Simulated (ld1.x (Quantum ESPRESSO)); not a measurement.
**niobium (Nb): PAW pseudisation with LDA (PZ), scalar-relativistic reference atom.**

The input file (ld1.x (Quantum ESPRESSO) 7.5):

```
&input
   title='Nb', zed=41., rel=1, dft='PZ', iswitch=3,
   config='[Kr] 4d3 5s0 5p0',
   nld=3, rlderiv=2.85, eminld=-6.0, emaxld=5.0, deld=0.02
 /
 &inputp
   pseudotype=3, lpaw=.true., tm=.true., lloc=-1, rcloc=2.15,
   nlcc=.true., new_core_ps=.true., rcore=1.35,
   which_augfun='BESSEL', rmatch_augfun=0.95,
   file_pseudopw='Nb.UPF', file_wfcaegen='ae.wfc', file_wfcncgen='nc.wfc', file_beta='beta', file_chi='chi', file_wfcusgen='us.wfc'
 /
6
5S  1  0   0.00   0.00  2.00  2.60  0.0
5S  1  0   0.00  -0.50  2.00  2.60  0.0
4P  2  1   6.00   0.00  1.95  2.15  0.0
5P  3  1   0.00   0.00  1.95  2.15  0.0
4D  3  2   3.00   0.00  1.35  1.60  0.0
4D  3  2   0.00  -1.00  1.35  1.60  0.0
 &test
   configts(1)='4p6 4d3 5s0 5p0'
 /
```

Command:

```bash
ld1.x < Nb.in > Nb.out
```

Resulting log (shortened: banner, matrices, multipoles, cross overlaps and the repeated all-electron block are left out):

```
Program LD1 v.7.5
     --------------------------- All-electron run ----------------------------

     Nb
     scalar relativistic calculation

     atomic number is 41.00
     dft =PZ   lsd =0 sic =0 latt =0  beta=0.20 tr2=1.0E-14
     Exchange-correlation= PZ
                           (   1   1   0   0   0   0   0)
     mesh =1227 r(mesh) = 100.62774 a.u. xmin = -7.00 dx = 0.01250
     1 Ry =  13.60569312 eV, c = 137.03599908

     n l     nl                  e(Ry)          e(Ha)          e(eV)
     1 0     1S 1( 2.00)     -1381.7496      -690.8748    -18799.6616
     2 0     2S 1( 2.00)      -194.4470       -97.2235     -2645.5860
     2 1     2P 1( 6.00)      -173.8996       -86.9498     -2366.0239
     3 0     3S 1( 2.00)       -33.4887       -16.7444      -455.6370
     3 1     3P 1( 6.00)       -26.7728       -13.3864      -364.2627
     4 0     4S 1( 2.00)        -5.5869        -2.7934       -76.0132
     4 1     4P 1( 6.00)        -3.8230        -1.9115       -52.0149
     3 2     3D 1(10.00)       -15.7570        -7.8785      -214.3854
     4 2     4D 1( 3.00)        -1.4203        -0.7102       -19.3246
     5 0     5S 1( 0.00)        -1.2641        -0.6321       -17.1996
     5 1     5P 1( 0.00)        -0.9068        -0.4534       -12.3372

     final scf error:  2.6E-15 reached in  19 iterations

     Etot =   -7629.531570 Ry,   -3814.765785 Ha, -103805.065210 eV

     Ekin =    7853.399124 Ry,    3926.699562 Ha,  106850.938460 eV
     Encl =  -18339.254925 Ry,   -9169.627463 Ha, -249518.274618 eV
     Eh   =    3084.471156 Ry,    1542.235578 Ha,   41966.368000 eV
     Exc  =    -228.146925 Ry,    -114.073463 Ha,   -3104.097052 eV

     normalization and overlap integrals

     s(1S/1S) =  1.000000  <r> =   0.0361  <r2> =    0.0018  r(max) =   0.0235
     s(2S/2S) =  1.000000  <r> =   0.1582  <r2> =    0.0295  r(max) =   0.1335
     s(2P/2P) =  1.000000  <r> =   0.1378  <r2> =    0.0232  r(max) =   0.1066
     s(3S/3S) =  1.000000  <r> =   0.4441  <r2> =    0.2261  r(max) =   0.3961
     s(3P/3P) =  1.000000  <r> =   0.4464  <r2> =    0.2322  r(max) =   0.3912
     s(4S/4S) =  1.000000  <r> =   1.1534  <r2> =    1.5092  r(max) =   1.0242
     s(4P/4P) =  1.000000  <r> =   1.2902  <r2> =    1.9087  r(max) =   1.1179
     s(3D/3D) =  1.000000  <r> =   0.4333  <r2> =    0.2265  r(max) =   0.3325
     s(4D/4D) =  1.000000  <r> =   1.8560  <r2> =    4.1020  r(max) =   1.4534
     s(5S/5S) =  1.000000  <r> =   3.0126  <r2> =   10.1811  r(max) =   2.7154
     s(5P/5P) =  1.000000  <r> =   3.5929  <r2> =   14.5205  r(max) =   3.2347

     ------------------------ End of All-electron run ------------------------

     --------------------- Generating PAW atomic setup --------------------

      Generating local potential from pseudized AE potential:
      Matching radius rcloc =   2.1500

      Local pseudo, rcloc= 2.141 Estimated cut-off energy=     5.08 Ry

      Computing core charge for nlcc:

       r > 1.37 : true rho core
      Core charge pseudized with two Bessel functions
      Integrated core pseudo-charge :   3.79
      Wfc-us  5S rcutus= 2.615  Estimated cut-off energy=     6.38 Ry
      Wfc-us  5S rcutus= 2.615  Estimated cut-off energy=     7.45 Ry
      Wfc-us  4P rcutus= 2.141  Estimated cut-off energy=    18.72 Ry
      Wfc-us  5P rcutus= 2.141  Estimated cut-off energy=    35.27 Ry
      Wfc-us  4D rcutus= 1.586  Estimated cut-off energy=    44.47 Ry
      Wfc-us  4D rcutus= 1.586  Estimated cut-off energy=    45.38 Ry

     Required augmentation: BESSEL   radius:    0.950000
     Suggested rho cutoff for augmentation: 109.96 Ry

     Estimated PAW energy = -289.209065 Ryd

     ------------------- End of pseudopotential generation -------------------

     Computing logarithmic derivative in   2.83686
     Computing logarithmic derivative in   2.83686
     Computing the partial wave expansion
     R is outside the sphere for l=    0 j= 0.00
     R is outside the sphere for l=    0 j= 0.00
     R is outside the sphere for l=    1 j= 0.00
     R is outside the sphere for l=    1 j= 0.00
     R is outside the sphere for l=    2 j= 0.00
     R is outside the sphere for l=    2 j= 0.00

     ---------------------- Testing the pseudopotential ----------------------

     Nb
     scalar relativistic calculation

     atomic number is 41.00   valence charge is 11.00
     dft = SLA  PZ   NOGX NOGC   lsd =0 sic =0 latt =0  beta=0.20 tr2=1.0E-14
     mesh =1227 r(mesh) = 100.62774 xmin = -7.00 dx = 0.01250

     n l     nl             e AE (Ry)        e PS (Ry)    De AE-PS (Ry)
     2 1     4P   1( 6.00)       -3.82303       -3.82303        0.00000
     3 2     4D   1( 3.00)       -1.42034       -1.42034        0.00000
     1 0     5S   1( 0.00)       -1.26415       -1.26415        0.00000
     3 1     5P   1( 0.00)       -0.90677       -0.90676       -0.00000

     eps = 2.5E-17  iter =  4

     Etot =   -7629.531570 Ry,   -3814.765785 Ha, -103805.065210 eV
     Etotps =  -289.209068 Ry,    -144.604534 Ha,   -3934.889834 eV

     Ekin =     122.313935 Ry,      61.156967 Ha,    1664.165862 eV
     Encl =    -233.310658 Ry,    -116.655329 Ha,   -3174.353213 eV
     Ehrt =      49.934578 Ry,      24.967289 Ha,     679.394545 eV
     Ecxc =    -228.146923 Ry,    -114.073462 Ha,   -3104.097028 eV
     (Ecc =      -4.377806 Ry,      -2.188903 Ha,     -59.563082 eV)

     ---------------------- End of pseudopotential test ----------------------
```

Note: ghost state, extra bound levels that the all-electron valence spectrum of the same l lacks: s at -38.4 eV. A true bound ghost makes a file unfit for plane-wave use.

Generation and configuration tests took about 1.1 s on one core of a shared server CPU.

Transferability test of the new file with ld1.x, input:

```
&input
   title='Nb', zed=41., rel=1, dft='PZ', iswitch=2,
   config='[Kr] 4d3 5s0 5p0'
 /
 &test
   file_pseudo='Nb.UPF', nconf=10,
   configts(1)='4p6 4d3 5s0 5p0',
   configts(2)='4p6 4d4 5s1 5p0',
   configts(3)='4p6 4d4 5s0 5p0',
   configts(4)='4p6 4d2 5s0 5p0',
   configts(5)='4p6 4d5 5s0 5p0',
   configts(6)='4p6 4d4 5s0.5 5p0',
   configts(7)='4p6 4d4 5s0 5p1',
   configts(8)='4p6 4d3 5s1 5p1',
   configts(9)='4p6 4d3 5s0 5p0', lsdts(9)=1,
   configts(10)='4p6 4d4 5s1 5p0', lsdts(10)=1
 /
```

```bash
ld1.x < Nb.test.in > Nb.test.out
```

Pseudopotential blocks of its output, shortened (energy terms left out):

```
     ---------------------- Testing the pseudopotential ----------------------

     n l     nl             e AE (Ry)        e PS (Ry)    De AE-PS (Ry)
     2 1     4P   1( 6.00)       -3.82303       -3.82303        0.00000
     3 2     4D   1( 3.00)       -1.42034       -1.42034        0.00000
     1 0     5S   1( 0.00)       -1.26415       -1.26415        0.00000
     3 1     5P   1( 0.00)       -0.90677       -0.90676       -0.00000

     eps = 1.4E-17  iter =  4

     Etot =   -7629.531570 Ry,   -3814.765785 Ha, -103805.065210 eV
     Etotps =  -289.209068 Ry,    -144.604534 Ha,   -3934.889834 eV

     ---------------------- End of pseudopotential test ----------------------
```

The test run then stopped with an error in new_paw_hamiltonian: “negative rho”.
